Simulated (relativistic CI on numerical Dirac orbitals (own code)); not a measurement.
# Np LXVIII: sensitivity of the levels to the model

Base calculation: Dirac-Coulomb-Breit CI, KLI orbitals optimised for each configuration, model QED, unscaled Slater integrals.

CI space (outside the closed core [Ne]): 3s2 3p6 3d8, 3s2 3p5 3d9, 3s2 3p4 3d10, 3s 3p6 3d9, 3p6 3d10, 3s 3p5 3d10, 3s2 3p6 3d7 4s, 3s2 3p6 3d7 4p, 3s2 3p4 3d9 4s, 3s2 3p6 3d7 4d, 3s2 3p5 3d8 4s, 3s2 3p4 3d9 4p, 3s2 3p6 3d7 4f, 3s2 3p4 3d9 4d, 3s2 3p5 3d8 4p, 3s 3p5 3d9 4s. Levels of other configurations are missing.

The lowest level and the first level of each name with at least 55 % of one term (blank where a level has no safe partner in the second run):

```
              Level  Base (eV)  Shift (eV)
   3s2 3p6 3d8 3F_4       0.00        0.00
   3s2 3p6 3d8 3F_3     198.47       -0.08
   3s2 3p6 3d8 1G_4     217.48       -0.07
   3s2 3p6 3d8 3P_1     219.39       +0.41
   3s2 3p6 3d8 3F_2     406.56       +0.16
  3s2 3p5 3d9 3F°_4     694.29       +0.30
  3s2 3p5 3d9 3D°_3     729.60       +1.00
  3s2 3p5 3d9 1P°_1     744.66       +1.96
  3s2 3p5 3d9 3P°_0     924.15       +1.02
  3s2 3p4 3d10 3P_2    1433.46       +0.41
  3s2 3p4 3d10 1S_0    1462.28       -1.28
  3s2 3p5 3d9 3F°_2    1888.80       +0.54
    3s 3p6 3d9 3D_3    2052.52       -0.25
    3s 3p6 3d9 3D_1    2255.48       -0.25
  3s2 3p4 3d10 3P_1    2422.57       -0.53
  3s2 3p4 3d10 1D_2    2442.08       -8.04
  3s 3p5 3d10 3P°_2    2748.81       -0.72
  3s 3p5 3d10 1P°_1    2797.71       -2.05
3s2 3p6 3d7 4s 5F_4    3081.30       +0.59
3s2 3p6 3d7 4s 3H_6    3100.19       +0.30
3s2 3p6 3d7 4s 1H_5    3103.08       +0.42
3s2 3p6 3d7 4s 3P_0    3103.52       +1.34
```

At this charge energies of transitions that change n are usually good to better than 1 %, and those within a shell (Δn = 0) to a few per cent.

Task: One thing was changed in a second run, which moved the levels as shown. Which?
A. QED terms removed
B. configuration mixing switched off
C. non-relativistic limit
D. Breit term removed

Result: B. Configuration mixing switched off. Without mixing, levels that were pushed by configurations of the same parity and J return to their single-configuration places.

LS names give the leading component of a level, which can be under half, so a name can repeat, a term be missing and a line seem to break the LS rules.

Time and hardware: of two timed runs behind this, the shorter took 0.67 s of wall time and the longer 0.68 s, on one thread (processor not recorded).
